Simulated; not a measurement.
`[AlH2][SiH2][SiH2][SiH3]` + `O=CO` → `[AlH2][SiH3]` + `O=CO[SiH2][SiH3]`  (formal exchange of groups at the Si–Si bond)

Calculated with an electronic-structure code (gas phase, PBE0-D4/def2-TZVP geometries, no zero-point term in ΔE). CBS: MP2 limit from def2 TZ/QZ plus the TZ coupled-cluster correction, frozen cores. This one scheme is used for every species. Functionals use def2-TZVPP. One conformer a species, not always the lowest. Close contacts that the SMILES don't draw, and that count in the energies: H···Al 2.01 Å in `[AlH2][SiH2][SiH2][SiH3]`.

`[AlH2][SiH2][SiH2][SiH3]`:

Cartesian coordinates in Å:
```
Al 0.934 0.901 1.521
Si 1.513 -0.942 -0.011
Si -0.664 -1.349 -0.756
Si -1.336 0.887 -0.715
H 0.119 0.500 2.826
H 1.584 2.342 1.367
H 2.318 -0.541 -1.200
H 2.126 -2.166 0.579
H -0.909 -1.969 -2.087
H -1.470 -2.060 0.274
H -0.756 1.446 0.587
H -0.683 1.707 -1.767
H -2.775 1.244 -0.618
```

`O=CO`:

```xyz
5

O    -0.234    1.264    0.364
C    -0.175    0.258   -0.278
O     0.318   -0.904    0.158
H    -0.519    0.150   -1.316
H     0.609   -0.769    1.072
```

`[AlH2][SiH3]`:

Z-matrix (Å, degrees):
```
Si
Al 1 2.457
H 1 1.490 2 113.4
H 1 1.492 2 110.7 3 -121.0
H 1 1.492 2 110.6 3 120.9
H 2 1.589 1 121.5 3 0.3
H 2 1.589 1 119.5 3 -179.7
```

`O=CO[SiH2][SiH3]`:

```xyz
11

O    -1.039    1.433    0.903
C    -0.795    0.628    1.760
O     0.148   -0.297    1.667
Si    1.082   -0.328    0.233
Si   -0.269   -0.295   -1.678
H    -1.332    0.567    2.717
H     1.835   -1.595    0.392
H     2.028    0.814    0.278
H    -0.454    1.089   -2.176
H    -1.585   -0.906   -1.354
H     0.381   -1.111   -2.741
```

```
                   species  ωB97X-V energy (Eh)
`[AlH2][SiH2][SiH2][SiH3]`          -1116.15125
                    `O=CO`           -189.78302
            `[AlH2][SiH3]`           -534.82267
        `O=CO[SiH2][SiH3]`           -771.13056
```

Work out ΔE.

ΔE = (-534.82267) + (-771.13056) − (-1116.15125) − (-189.78302) = -0.01896 Eh = -11.9 kcal/mol. CCSD(T)/CBS gives -11.4 kcal/mol.

Largest T1 diagnostic among the species: 0.016.

From PBE to PBE0 (25 % exact exchange), in def2-TZVPP and without D4, ΔE moves by −1.4 kcal/mol. Leaving LDA and LC-ωPBE aside and taking each functional with its dispersion term where it has one, the values, not all of them listed here, spread over 10.2 kcal/mol, from CAM-B3LYP-D4 to PBE-D4. LDA lies +2.4 kcal/mol from PBE without D4. The D4 term adds +2.1 kcal/mol with B3LYP and +1.2 kcal/mol with PBE0; it sums over pairs of atoms, weighted by their polarisabilities, and B3LYP, whose exchange is more repulsive, gets the larger term.

B3LYP here is the variant with VWN-RPA as its local correlation; programs differ in this.

Wall times of runs on species here (5 to 13 atoms): PBE-D4/def2-TZVPP single point (4 runs), 1.4 to 3.8 s each; PBE0-D4/def2-TZVPP single point (4 runs), 1.6 to 5.5 s each; CAM-B3LYP-D4/def2-TZVPP single point (4 runs), 1.9 to 6.5 s each; wB97X-V/def2-TZVPP single point (4 runs), 3.2 to 13 s each; PBE0-D4/def2-TZVP relaxation (4 runs), 5.5 to 33 s each; PBE0-D4/def2-TZVP vibrational analysis (4 runs), 44 s to 4 min each. They ran on 2 to 4 threads of AMD EPYC or Arm Neoverse V1 (where recorded). Some hosts were shared, so the times are rough. The program was a development build.
